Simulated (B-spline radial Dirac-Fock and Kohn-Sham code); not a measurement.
**Compton profile of Am⁴⁸⁺**

System: the Am⁴⁸⁺ ion, [Kr] 4d10 4f1.

Method: the impulse approximation on Dirac-Fock densities. Computed with a radial atomic solver. pz is in atomic units of momentum; subshell profiles are per electron, for a selection of subshells; open shells are spread over both j values by their weights.

```
 pz   J total  J 1s1/2   J 3d3/2   J 4s1/2   J 4f7/2
  0     1.832  0.00706    0.0230    0.0989    0.0377
0.6     1.828  0.00706    0.0230    0.0970    0.0377
0.8     1.824  0.00706    0.0230    0.0955    0.0377
  1     1.820  0.00705    0.0230    0.0936    0.0377
1.2     1.814  0.00705    0.0230    0.0913    0.0377
1.4     1.807  0.00705    0.0230    0.0887    0.0377
1.6     1.799  0.00705    0.0230    0.0858    0.0377
1.8     1.790  0.00705    0.0230    0.0826    0.0377
  2     1.780  0.00705    0.0230    0.0792    0.0377
2.5     1.749  0.00705    0.0230    0.0700    0.0377
  3     1.712  0.00704    0.0230    0.0603    0.0377
  4     1.614  0.00703    0.0230    0.0418    0.0376
  5     1.489  0.00701    0.0230    0.0274    0.0373
  7     1.195  0.00697    0.0228    0.0139    0.0354
 10    0.8009  0.00688    0.0218    0.0122    0.0275
 15    0.4615  0.00668    0.0175   0.00531    0.0113
 20    0.2978  0.00640    0.0116   0.00151   0.00351
 30    0.1311  0.00570   0.00364   0.00107  0.000309
 40   0.06416  0.00490   0.00100  0.000343  3.42e-05
 60   0.02120  0.00336  9.30e-05  4.22e-05    < 1e-6
100  0.005110  0.00140  2.55e-06  2.86e-05    < 1e-6
```

J(0) = 1.832. The 4d5/2 subshell gives the largest part, 17 %.

Mean momentum ⟨p⟩ by subshell (a.u.): 1s1/2 119, 2s1/2 42.1, 2p1/2 54.4, 2p3/2 42.9, 3s1/2 21.0, 3p1/2 24.9, 3p3/2 21.5, 3d3/2 25.7, 3d5/2 24.7, 4s1/2 12.2, 4p1/2 13.7, 4p3/2 12.5, 4d3/2 14.1, 4d5/2 13.7, 4f5/2 15.3, 4f7/2 15.2.
